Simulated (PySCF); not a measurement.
Task: Write Cartesian coordinates for InChI=1S/C7H5NS/c1-2-4-7-6(3-1)5-8-9-7/h1-5H as optimised with PBE0-D3(BJ)/def2-SVP.

Result: 
```
atom  x, y, z in Å
C1    -1.7181   -0.9830    0.0534
C2    -1.9687    0.3932   -0.1116
C3    -0.9343    1.3139   -0.1702
C4     0.3778    0.8355   -0.0604
S5     1.8890    1.6840   -0.0917
N6     2.8174    0.3055    0.1056
C7     2.0647   -0.7512    0.1927
C8     0.6444   -0.5429    0.1067
C9    -0.4222   -1.4564    0.1626
H10   -2.5579   -1.6799    0.0951
H11   -3.0006    0.7426   -0.1952
H12   -1.1390    2.3787   -0.2984
H13    2.5382   -1.7297    0.3242
H14   -0.2240   -2.5232    0.2909
```

Any rigid rotation of these coordinates is as good. Atoms count from 1 in this order. The C–C distances run from 1.384 Å (C1–C9, aromatic) to 1.438 Å (C7–C8, aromatic), a spread of 0.054 Å. The 5-membered ring C4–S5–N6–C7–C8 has internal angles of 94.5° to 116.7°; it is planar, 0.00 Å rms from its mean plane, widest ring torsion 0°. The 9 heavy atoms lie in one plane (0.001 Å rms). The 6-membered ring C1–C2–C3–C4–C8–C9 has internal angles of 118.0° to 121.4° (sum 720°, against 720° for a flat polygon); it is planar, 0.00 Å rms from its mean plane, widest ring torsion 0°.

Bonds between heavy atoms (Å): C1–C2 1.409, C2–C3 1.386, C3–C4 1.401, C4–S5 1.733, S5–N6 1.674, N6–C7 1.300, C7–C8 1.438, C8–C9 1.405, C1–C9 1.384, C4–C8 1.414.

Computed with PBE0-D3(BJ)/def2-SVP geometry optimisation, gas phase (PySCF).

Point group: Cs (tolerance 0.08 Å). Whether it is a minimum is left open (no frequencies).

The run took 34 s on x86-64 server, one thread, on a shared host. That covers the optimisation of the geometry.
